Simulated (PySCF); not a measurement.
CH$_{3}$Si, doublet, at a GFN2-xTB geometry; PBE0/def2-SVPD (PySCF).

Starting point, a job that works:

PySCF was given this input:
```python
from pyscf import gto, scf, dft

mol = gto.M(
    atom='''
C    -1.13003309   -0.01434988   -0.00837063
Si    0.81254605    0.01031823    0.00601887
H    -1.51805458   -0.63051020   -0.82150666
H    -1.54368490    0.98770862   -0.13555297
H    -1.53370667   -0.41555432    0.92301921
''',
    basis='def2-svpd',
    spin=1,
    verbose=4,
)

mf = dft.UKS(mol)
mf.xc = 'pbe0'
mf.kernel()
```

It converges to -329.01969 Eh.

Edit:
```diff
 mf = dft.UKS(mol)
-mf.xc = 'pbe0'
+mf = mf.define_xc_('0.25*HF + 0.75*PBE, PBE', xctype='GGA')
 mf.kernel()
```

Question: What does the program do after this edit?

Answer: The hybrid was given through define_xc_ with an HF term. `mf.xc` still names the default non-hybrid functional, so the exact exchange is left out: the exchange-correlation energy is -20.36 Eh in place of -27.18 Eh. In this radical the α HOMO and LUMO are then nearly degenerate (-0.082 and -0.081 Eh), and the run doesn't converge: `SCF not converged.` after 50 cycles, at -322.42 Eh.

Edit:
```diff
 mf = dft.UKS(mol)
-mf.xc = 'pbe0'
+mf.xc = '0.25*HF + 0.75*PBE + PBE'
 mf.kernel()
```

Question: Predict the outcome of the edited job.

Answer: The text has no comma between exchange and correlation. The run ends without an error, but with the wrong result: -356.41599 Eh against -329.01969 Eh for the correct input (-27.40 Eh). Signs: functional in use 0.25*HF + 0.75*PBE + PBE in place of pbe0; <S^2> 0.79 in place of 0.76.
